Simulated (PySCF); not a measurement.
PySCF input (M06-L/def2-TZVPD):

```python
from pyscf import gto, scf, dft

mol = gto.M(
    atom='''
    C    -1.16121811   -0.18331432   -0.02340017
    Si    0.62903689    0.09747431    0.00115907
    H    -1.68556782    0.56423601   -0.62169877
    H    -1.41324193   -1.19650419   -0.34225064
    H    -1.51267979   -0.07261084    1.01662181
    H     1.19698143    1.44308458   -0.15835579
    H     1.57530031   -1.00295996    0.22985740
    ''',
    basis='def2-tzvpd',
    charge=1,
    spin=0,
    verbose=4,
)

mf = dft.RKS(mol, xc='m06l').density_fit(auxbasis='def2-universal-jkfit')
mf.grids.level = 4
mf.conv_tol = 1e-9
mf.max_cycle = 100
mf.max_memory = 1500
mf.kernel()
if not mf.converged:
    mf = mf.newton()
    mf.kernel(mf.make_rdm1())
mf.analyze()
```

Output:

```
PySCF version 2.14.0

[INPUT] verbose = 4
[INPUT] num. atoms = 7
[INPUT] num. electrons = 24
[INPUT] charge = 1
[INPUT] spin (= nelec alpha-beta = 2S) = 0
[INPUT] symmetry False subgroup None
[INPUT] Mole.unit = angstrom
[INPUT] Symbol           X                Y                Z      unit          X                Y                Z       unit  Magmom
[INPUT]  1 C     -1.161218110000  -0.183314320000  -0.023400170000 AA   -2.194384198785  -0.346413859511  -0.044219912568 Bohr   0.0
[INPUT]  2 Si     0.629036890000   0.097474310000   0.001159070000 AA    1.188707444348   0.184199750081   0.002190324859 Bohr   0.0
[INPUT]  3 H     -1.685567820000   0.564236010000  -0.621698770000 AA   -3.185261544180   1.066251528517  -1.174840407279 Bohr   0.0
[INPUT]  4 H     -1.413241930000  -1.196504190000  -0.342250640000 AA   -2.670640195452  -2.261065225995  -0.646759975557 Bohr   0.0
[INPUT]  5 H     -1.512679790000  -0.072610840000   1.016621810000 AA   -2.858550517265  -0.137214601275   1.921136793160 Bohr   0.0
[INPUT]  6 H      1.196981430000   1.443084580000  -0.158355790000 AA    2.261967078890   2.727034630783  -0.299249073339 Bohr   0.0
[INPUT]  7 H      1.575300310000  -1.002959960000   0.229857400000 AA    2.976886149842  -1.895319638305   0.434367533705 Bohr   0.0

nuclear repulsion = 56.7605238326666
number of shells = 53
number of NR pGTOs = 176
number of NR cGTOs = 125
basis = def2-tzvpd
ecp = {}

******** <class 'pyscf.df.df_jk.DFRKS'> ********
method = DFRKS
initial guess = minao
damping factor = 0
level_shift factor = 0
DIIS = <class 'pyscf.scf.diis.CDIIS'>
diis_start_cycle = 1
diis_space = 8
diis_damp = 0
SCF conv_tol = 1e-09
SCF conv_tol_grad = None
SCF max_cycles = 100
direct_scf = False
XC library pyscf.dft.libxc version 7.1.2
    S. Lehtola, C. Steigemann, M. J. T. Oliveira, and M. A. L. Marques,  SoftwareX 7, 1–5 (2018)
XC functionals = m06l
    Y. Zhao and D. G. Truhlar,  J. Chem. Phys. 125, 194101 (2006)
    Y. Zhao and D. G. Truhlar,  J. Chem. Phys. 125, 194101 (2006)
    Y. Zhao and D. G. Truhlar,  Theor. Chem. Acc. 120, 215 (2008)
radial grids:
    Treutler-Ahlrichs [JCP 102, 346 (1995); DOI:10.1063/1.469408] (M4) radial grids

becke partition: Becke, JCP 88, 2547 (1988); DOI:10.1063/1.454033
pruning grids: <function nwchem_prune>
grids dens level: 4
symmetrized grids: False
atomic radii adjust function: <function treutler_atomic_radii_adjust>
small_rho_cutoff = 0
Set gradient conv threshold to 3.16228e-05
Initial guess from minao.
tot grids = 136072
init E= -330.41877457285
  HOMO = -0.3711685965641  LUMO = -0.144206697208389  gap/eV = 6.17595
cycle= 1 E= -330.254074662098  delta_E= 0.165  |g|= 0.428  |ddm|= 2.51
  HOMO = -0.530051548728955  LUMO = -0.388734837139975  gap/eV = 3.84542
[...]
cycle= 10 E= -330.302754231753  delta_E= -6.28e-11  |g|= 2.98e-06  |ddm|= 4.59e-05
  HOMO = -0.55839701844626  LUMO = -0.35722182810451  gap/eV = 5.47426
Extra cycle  E= -330.302754231755  delta_E= -2.5e-12  |g|= 2.09e-06  |ddm|= 1.64e-05
converged SCF energy = -330.302754231755
**** SCF Summaries ****
Total Energy =                        -330.302754231755046
Nuclear Repulsion Energy =              56.760523832666571
One-electron Energy =                 -561.315707994493096
Two-electron Energy =                  174.252429930071486
Two-electron Coulomb Energy =          202.204103101308817
DFT Exchange-Correlation Energy =      -27.951673171237342
HOMO-LUMO gap [eV] =                     5.474255762036323
**** MO energy ****
MO #1   energy= -66.1286527572294  occ= 2
MO #2   energy= -10.2735751919558  occ= 2
MO #3   energy= -5.54352667624509  occ= 2
MO #4   energy= -3.86220958875875  occ= 2
MO #5   energy= -3.84854163857731  occ= 2
MO #6   energy= -3.84729945156966  occ= 2
MO #7   energy= -0.910621553665685 occ= 2
MO #8   energy= -0.727942908930402 occ= 2
MO #9   energy= -0.617254979686984 occ= 2
MO #10  energy= -0.605827538785461 occ= 2
MO #11  energy= -0.567099827233782 occ= 2
MO #12  energy= -0.55839701844626  occ= 2
MO #13  energy= -0.35722182810451  occ= 0
MO #14  energy= -0.218906541920937 occ= 0
MO #15  energy= -0.18741167790322  occ= 0
MO #16  energy= -0.16641292661825  occ= 0
MO #17  energy= -0.141208974842186 occ= 0
MO #18  energy= -0.115922051591243 occ= 0
MO #19  energy= -0.104949557917596 occ= 0
MO #20  energy= -0.0979705312092264 occ= 0
MO #21  energy= -0.0885925262123683 occ= 0
MO #22  energy= -0.065627149284555 occ= 0
MO #23  energy= -0.0555786084118203 occ= 0
MO #24  energy= -0.0484403206658007 occ= 0
MO #25  energy= -0.0395082114649398 occ= 0
MO #26  energy= -0.00779579635215021 occ= 0
MO #27  energy= -0.00609598855678992 occ= 0
MO #28  energy= -0.00507643887592658 occ= 0
MO #29  energy= 0.0148480661340962 occ= 0
MO #30  energy= 0.0377185762702838 occ= 0
MO #31  energy= 0.0457750866767708 occ= 0
MO #32  energy= 0.0594809195772004 occ= 0
MO #33  energy= 0.0698880630888475 occ= 0
MO #34  energy= 0.0855220977642585 occ= 0
MO #35  energy= 0.0880461530410811 occ= 0
MO #36  energy= 0.102150597033387  occ= 0
MO #37  energy= 0.104431216101094  occ= 0
MO #38  energy= 0.11381617831085   occ= 0
MO #39  energy= 0.127111414820619  occ= 0
MO #40  energy= 0.1386688593064    occ= 0
MO #41  energy= 0.148473950911737  occ= 0
MO #42  energy= 0.166807420792307  occ= 0
MO #43  energy= 0.167709565976032  occ= 0
MO #44  energy= 0.182205833925516  occ= 0
MO #45  energy= 0.19448871590573   occ= 0
MO #46  energy= 0.215707977892307  occ= 0
MO #47  energy= 0.231902477186917  occ= 0
MO #48  energy= 0.236536615962008  occ= 0
MO #49  energy= 0.241433606204109  occ= 0
MO #50  energy= 0.256564719875946  occ= 0
MO #51  energy= 0.2744372422756    occ= 0
MO #52  energy= 0.28937096909112   occ= 0
MO #53  energy= 0.320451528536753  occ= 0
MO #54  energy= 0.340710755458457  occ= 0
MO #55  energy= 0.347662534457792  occ= 0
MO #56  energy= 0.368958057539347  occ= 0
MO #57  energy= 0.383770943460336  occ= 0
MO #58  energy= 0.40060088857798   occ= 0
MO #59  energy= 0.46922502308429   occ= 0
MO #60  energy= 0.484973254961493  occ= 0
MO #61  energy= 0.490987765009562  occ= 0
MO #62  energy= 0.532122272970926  occ= 0
MO #63  energy= 0.534399747489553  occ= 0
MO #64  energy= 0.541867661547482  occ= 0
MO #65  energy= 0.639682682457458  occ= 0
MO #66  energy= 0.661940803605464  occ= 0
MO #67  energy= 0.753121013310601  occ= 0
MO #68  energy= 0.786142630563472  occ= 0
MO #69  energy= 0.795576140561383  occ= 0
MO #70  energy= 0.813824658698043  occ= 0
MO #71  energy= 0.884755146172145  occ= 0
MO #72  energy= 0.886393871690591  occ= 0
MO #73  energy= 0.892971416704931  occ= 0
MO #74  energy= 0.939640450955118  occ= 0
MO #75  energy= 0.963815175847806  occ= 0
MO #76  energy= 1.0258836412728    occ= 0
MO #77  energy= 1.03159666345115   occ= 0
MO #78  energy= 1.08127459517892   occ= 0
MO #79  energy= 1.09692688932385   occ= 0
MO #80  energy= 1.12653669742036   occ= 0
MO #81  energy= 1.23234111185035   occ= 0
MO #82  energy= 1.28899659259748   occ= 0
MO #83  energy= 1.28948054237833   occ= 0
MO #84  energy= 1.39054759914245   occ= 0
MO #85  energy= 1.47954452519554   occ= 0
MO #86  energy= 1.55013503772493   occ= 0
MO #87  energy= 1.57394648929035   occ= 0
MO #88  energy= 1.58480194977585   occ= 0
MO #89  energy= 1.66266435880749   occ= 0
MO #90  energy= 1.69762024062153   occ= 0
MO #91  energy= 1.75182633103023   occ= 0
MO #92  energy= 1.78378582235574   occ= 0
MO #93  energy= 1.83831307580093   occ= 0
MO #94  energy= 1.87588516681723   occ= 0
MO #95  energy= 1.95154574710842   occ= 0
MO #96  energy= 2.06229080182116   occ= 0
MO #97  energy= 2.18220617228268   occ= 0
MO #98  energy= 2.19486812235466   occ= 0
MO #99  energy= 2.25871193409666   occ= 0
MO #100 energy= 2.30637017897712   occ= 0
MO #101 energy= 2.30983584333744   occ= 0
MO #102 energy= 2.40285416066819   occ= 0
MO #103 energy= 2.45026623518735   occ= 0
MO #104 energy= 2.48421535447445   occ= 0
MO #105 energy= 2.50159182304523   occ= 0
MO #106 energy= 2.7124323006099    occ= 0
MO #107 energy= 2.7724551983902    occ= 0
```
